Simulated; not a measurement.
Relaxed structures of CH₄BNS, singlet (PBE0-D4/def2-TZVP; forces vanish, vibrations not checked; lower isomers may exist, and structures with a doubtful reference or unclear bonds are left out; Å). Computed with an electronic-structure code (basis: def2-TZVPP); correlated methods freeze the cores.

Question: Rank them by CCSD(T) energy, lowest first, and give each one's height above the lowest. Links in brackets join atoms within 1.22 times the sum of their covalent radii (1.1 for two metals). (To be estimated.)
A.
CH₄BNS ([NH2][C][BH][SH])
```
8
angstrom
C 0.2136 0.3082 -0.2472
N -0.1704 1.2071 -1.0557
B 0.6800 -0.6766 0.6451
S -0.3399 -1.8699 1.5806
H -0.3947 2.1557 -0.7614
H -0.2761 1.0429 -2.0550
H 1.8643 -0.7340 0.8034
H -1.5498 -1.4891 1.1405
```
B.
CH₄BNS ([CH2][N][B][SH2])
```
8
angstrom
C -0.1358 1.1850 -1.0434
N 0.2317 0.3155 -0.2053
B 0.7528 -0.5758 0.6156
S -0.3537 -1.5216 1.7221
H -0.3125 2.2168 -0.7407
H -0.2726 0.9297 -2.0940
H 0.1431 -2.7629 1.6349
H -1.6283 -1.9435 1.3088
```
C.
a complex of BNH₂ ([BH][NH]) + CH₂S ([CH2][S])
```
8
angstrom
C -0.2536 1.6273 -1.3976
N -0.2920 -1.5498 1.6223
B 0.7958 -1.7137 1.0630
S 0.2429 1.4244 0.1087
H -1.2327 2.0442 -1.6342
H 0.3597 1.3484 -2.2547
H 1.8278 -1.8956 0.5401
H -1.1633 -1.3881 2.0669
```
D.
CH₄BNS ([CH2][N][BH][SH])
```
8
angstrom
C -0.1823 1.1608 -1.0166
N 0.2376 0.2967 -0.2337
B 0.7071 -0.6477 0.6226
S -0.3548 -1.8105 1.5268
H -0.4424 2.1692 -0.6751
H -0.3113 0.9552 -2.0853
H 1.8830 -0.7399 0.8094
H -1.5368 -1.3839 1.0518
```

Answer: The calculation gives: D (0.000 eV), C (1.683 eV), A (1.742 eV), B (3.649 eV). Heights count from the lowest.

No T1 diagnostic of these runs exceeds 0.025. The restricted Hartree–Fock reference is unstable towards an unrestricted one at one or more of these structures.

For scale, one of the runs: CCSD(T)/def2-TZVPP, 191 basis functions, launched by `dft run in.yaml --threads 2 --pin off --events-out ev --progress --plain --max-ram 4352MiB`. Hardware: 2 CPU threads of an Arm Neoverse V2, shared host. Wall time 51 s; peak host memory 2.1 GiB.
